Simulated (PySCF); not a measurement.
# Shieldings and the share of exact exchange

Molecule: `N[SiH2]C1CCC1`, C4H11NSi.

Atoms are numbered as in `[NH2:1][SiH2:2][CH:3]1[CH2:4][CH2:5][CH2:6]1`. Hydrogens are named by the atom that carries them. Ha(C4), Ha(C5), Ha(C6) are cis to Si2 on the ring; Hb(C4), Hb(C5), Hb(C6) are trans to Si2 on the ring.

GIAO shieldings (ppm, equivalent atoms averaged) in PySCF 2.14.0 with density-fitted response routines on the PBE0-D3(BJ)/def2-SVP geometry, basis pcSseg-1, gas phase, non-relativistic:

| functional | exact exchange (%) | σ(N1) | σ(Si2) | σ(C3) |
| --- | --- | --- | --- | --- |
| BLYP | 0 | 250.4 | 354.6 | 152.5 |
| BP86 | 0 | 253.4 | 363.0 | 158.3 |
| PBE | 0 | 254.2 | 363.4 | 158.7 |
| B3LYP | 20 | 254.6 | 367.5 | 158.6 |
| PBE0 | 25 | 258.8 | 379.1 | 165.5 |
| mPW1PW91 | 25 | 257.8 | 378.1 | 164.7 |
| HF | 100 | 265.1 | 420.2 | 176.9 |

Problem. Fit each shielding as a line in the percentage of exact exchange.

Solution. σ(N1) = 253.3 + 0.13 x (rms 1.6 ppm); σ(Si2) = 360.5 + 0.60 x (rms 3.7 ppm); σ(C3) = 157.2 + 0.21 x (rms 2.7 ppm). The functionals also differ in their semilocal parts, which the line can't hold; Hartree–Fock has no correlation at all.

Problem. What does the line predict for BHandHLYP (50 %), and what does the run give?

Solution. σ(N1): 259.8 predicted, 259.3 computed; σ(Si2): 390.5 predicted, 386.3 computed; σ(C3): 167.7 predicted, 165.9 computed ppm.

Time and hardware: 8 timed runs behind this (inputs of 17 atoms) needed 14 to 43 s of wall time each (median 19 s), on one thread of Arm Neoverse V1 (where recorded). Of these: HF/pcSseg-1 NMR shielding, 14 s; B3LYP/pcSseg-1 NMR shielding, 18 s; PBE/pcSseg-1 NMR shielding, 28 s; BLYP/pcSseg-1 NMR shielding, 43 s. The times give a sense of scale, and aren't a controlled comparison. Some hosts were shared with other jobs.
